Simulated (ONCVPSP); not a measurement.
Scattering properties, ONCV potential for chromium

ONCVPSP 4.0.1 input, shortened (lines: element, Z, core and valence counts, functional; n l f; lmax; l rc ep ncon nbas qcut; lloc lpopt rc5 dvloc0; l nproj debl; icmod fcfact rcfact), PBE, scalar-relativistic:

```
  Cr 24.00    5    2        4      upf
    1    0    2.00
    2    0    2.00
    2    1    6.00
    3    0    2.00
    3    1    6.00
    3    2    4.00
    4    0    2.00
    2
    0    2.35    0.00    5    9    2.30
    1    2.15    0.05    4    7    4.60
    2    2.05    0.00    4    8    8.10
    4    5    1.75    0.00
    0    2    4.00
    1    2    1.30
    2    3    1.40
    1    0.55    0.00
```

The phase is arctan(r·R′/R) of the radial function R(r), unwrapped; energies in Ha, scanned from -2 to 5 Ha. A pole is an energy at which the radial function vanishes at the test radius. The pseudo phase is shifted by a multiple of π to meet the all-electron one at the reference energy, and phase errors are pseudo minus all-electron; the curves can meet again beyond the range given. Levels narrower than the energy grid can be missing from the lists of poles.

Question: For each channel, where are the poles, and over which energies does the pseudopotential scatter like the atom?

Answer:

| channel | radius (bohr) | reference energy (Ha) | poles, all-electron | poles, pseudo | unbroken range about the reference energy with phases within 0.05 rad | phase error 1 Ha above the reference energy (rad) |
| --- | --- | --- | --- | --- | --- | --- |
| s | 2.38 | -0.18 | 1.37 | 1.31, 3.30 | below 2.5 | -0.007 |
| p | 2.18 | 0.05 | -1.75, 2.56 | -1.29, 2.59 | -1.0 to 4.1 | +0.000 |
| d | 2.08 | -0.22 | 0.02, 3.76 | 0.02, 3.76 | the whole range | +0.000 |

Note: ghosts flagged at negative energy: p at -36.1 eV; GHOST(+) flagged for s at 89.9 eV. A true bound ghost makes a file unfit for plane-wave use.

Phases in the d channel:

```csv
E (Ha),all-electron,pseudo
-1.98,1.253,1.253
-1.62,1.205,1.205
-1.26,1.125,1.125
-0.90,0.958,0.958
-0.54,0.324,0.324
-0.18,-1.274,-1.274
0.18,-1.710,-1.710
0.54,-1.958,-1.958
0.90,-2.324,-2.324
1.26,-3.136,-3.136
1.62,-3.964,-3.964
1.98,-4.311,-4.311
2.34,-4.470,-4.470
2.70,-4.562,-4.562
3.06,-4.625,-4.625
3.42,-4.673,-4.673
3.78,-4.714,-4.714
4.14,-4.753,-4.753
4.50,-4.795,-4.795
4.86,-4.845,-4.845
```

Time and hardware: the ONCVPSP run behind this needed 5.5 s of wall time on one thread (processor not recorded).
